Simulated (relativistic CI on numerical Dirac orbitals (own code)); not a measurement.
Radial Dirac CI calculation of W I.

Command:

```sh
python run_levels.py task.json out
```

Input:

```
atom W  Z=74  charge=0  electrons=74
nucleus A=184  rms_radius_fm=5.3658
hamiltonian dirac-coulomb  breit=on  qed=on  c_scale=1
orbitals kli  potential=per-configuration
slater_scale 1
correlation none
mixing on
grid step=0.0125 r_max=259.4
scf mixing=0.4 start=thomas-fermi max_iterations=150 tolerance=2e-08 node_fill=0.05
configurations
  [Xe] 4f14 5d4 6s2
  [Xe] 4f14 5d5 6s
  [Xe] 4f14 5d6
  [Xe] 4f14 5d3 6s2 6p
  [Xe] 4f14 5d2 6s2 6p2
end
```

Output:

```
SCF 1: [Xe] 4f14 5d4 6s2
 iter      energy (Ha)   residual   last orbital (Ha)
    1    -16154.791306   9.03e-01     -0.23403
    2    -16155.890133   1.84e-01     -0.21852
    3    -16156.029677   7.70e-02     -0.27676
    4    -16156.065279   4.71e-02     -0.31505
    5    -16156.080845   6.33e-03     -0.36129
    6    -16156.080722   8.13e-03     -0.35916
    7    -16156.080665   1.06e-03     -0.36748
    8    -16156.080590   2.85e-04     -0.36862
    9    -16156.080619   1.58e-05     -0.36884
   10    -16156.080617   1.45e-05     -0.36885
   11    -16156.080619   1.61e-06     -0.36886
   12    -16156.080618   2.03e-07     -0.36886
   13    -16156.080618   1.30e-08     -0.36886
SCF 2: [Xe] 4f14 5d5 6s
 iter      energy (Ha)   residual   last orbital (Ha)
    1    -16154.421737   1.02e+00     -0.23403
    2    -16155.677607   2.49e-01     -0.19995
    3    -16155.976677   1.12e-01     -0.26317
    4    -16156.024060   3.69e-02     -0.29913
    5    -16156.034388   9.19e-03     -0.31477
    6    -16156.035034   3.38e-03     -0.31916
    7    -16156.035285   1.92e-03     -0.32076
    8    -16156.035013   4.14e-04     -0.32111
    9    -16156.035068   6.95e-05     -0.32126
   10    -16156.035057   2.53e-05     -0.32129
   11    -16156.035058   8.69e-07     -0.32131
   12    -16156.035058   2.50e-07     -0.32131
   13    -16156.035058   8.44e-09     -0.32131
SCF 3: [Xe] 4f14 5d6
 iter      energy (Ha)   residual   last orbital (Ha)
    1    -16153.918862   1.11e+00     -0.26564
    2    -16155.297469   3.87e-01     -0.08483
    3    -16155.869003   1.76e-01     -0.19705
    4    -16155.937801   3.27e-02     -0.19198
    5    -16155.946392   9.98e-03     -0.19542
    6    -16155.945878   3.15e-03     -0.19527
    7    -16155.946312   2.53e-03     -0.19336
    8    -16155.945826   1.51e-03     -0.19288
    9    -16155.946043   8.70e-05     -0.19290
   10    -16155.946056   1.42e-05     -0.19290
   11    -16155.946056   1.73e-06     -0.19289
   12    -16155.946056   2.25e-07     -0.19289
   13    -16155.946056   7.31e-09     -0.19289
SCF 4: [Xe] 4f14 5d3 6s2 6p
 iter      energy (Ha)   residual   last orbital (Ha)
    1    -16154.937505   7.19e-01     -0.10942
    2    -16155.823787   1.17e-01     -0.12738
    3    -16155.942891   6.12e-02     -0.14731
    4    -16155.970196   1.53e-02     -0.16118
    5    -16155.971910   3.58e-03     -0.16198
    6    -16155.971546   3.97e-04     -0.16123
    7    -16155.971851   8.61e-04     -0.16116
    8    -16155.971770   3.99e-04     -0.16117
    9    -16155.971693   4.95e-06     -0.16120
   10    -16155.971694   1.77e-06     -0.16120
   11    -16155.971695   6.74e-07     -0.16120
   12    -16155.971694   3.07e-09     -0.16120
SCF 5: [Xe] 4f14 5d2 6s2 6p2
 iter      energy (Ha)   residual   last orbital (Ha)
    1    -16154.828261   5.40e-01     -0.10942
    2    -16155.630184   1.28e-01     -0.15421
    3    -16155.756709   4.35e-02     -0.18563
    4    -16155.771954   1.48e-02     -0.19573
    5    -16155.772496   2.07e-03     -0.19475
    6    -16155.772694   2.74e-04     -0.19388
    7    -16155.772690   1.70e-04     -0.19396
    8    -16155.772725   1.75e-05     -0.19395
    9    -16155.772730   1.33e-05     -0.19394
   10    -16155.772727   6.68e-07     -0.19394
   11    -16155.772727   3.98e-07     -0.19394
   12    -16155.772727   2.38e-09     -0.19394
orbital energies (Ha): 4f5/2 -1.4626  4f7/2 -1.3807  5s -3.0432  5p1/2 -1.9925  5p3/2 -1.6356  5d3/2 -0.3366  5d5/2 -0.3107  6s -0.3689
configuration averages (Ha): Dirac-Coulomb, Breit, QED
  5d4 6s2                     -16156.080618   17.179388   11.671262
  5d5 6s                      -16156.035058   17.178790   11.670534
  5d6                         -16155.946056   17.178244   11.669884
  5d3 6s2 6p                  -16155.971694   17.179988   11.671584
  5d2 6s2 6p2                 -16155.772727   17.180749   11.671971
levels: no., configuration, term, J, E (cm-1), weight
   1 5d5 6s                 7S   3                0.0  0.98
   2 5d4 6s2                5D   0             4419.2  0.75
   3 5d4 6s2                5D   1             5431.6  0.80
   4 5d4 6s2                5D   2             6677.4  0.81
   5 5d4 6s2                5D   3             8008.5  0.79
   6 5d4 6s2                5D   4             9457.4  0.75
   7 5d4 6s2                3P   0            14497.5  0.47
   8 5d4 6s2                3H   4            18252.3  0.29
   9 5d4 6s2                3G   3            18517.4  0.25
  10 5d4 6s2                3P   1            18601.2  0.50
  11 5d4 6s2                3D   2            18640.5  0.41
  12 5d4 6s2                3G   3            19616.0  0.28
  13 5d4 6s2                3F   2            20444.7  0.71
  14 5d4 6s2                3G   5            20971.2  0.39
lowest total energy -16127.371981 Ha
end: converged
```

Against the reference input this run has: start potential thomas-fermi. The reference run ends at -16127.371981 Ha with Breit and QED terms. The change (start potential thomas-fermi) leaves the energy and the levels as they were.

With so few configurations and no correlation the model can put configurations in the wrong order; the tabulated ground configuration is [Xe] 4f14 5d4 6s2. Terms and fine structure of an open d or f shell near neutrality can be off by tens of per cent either way.
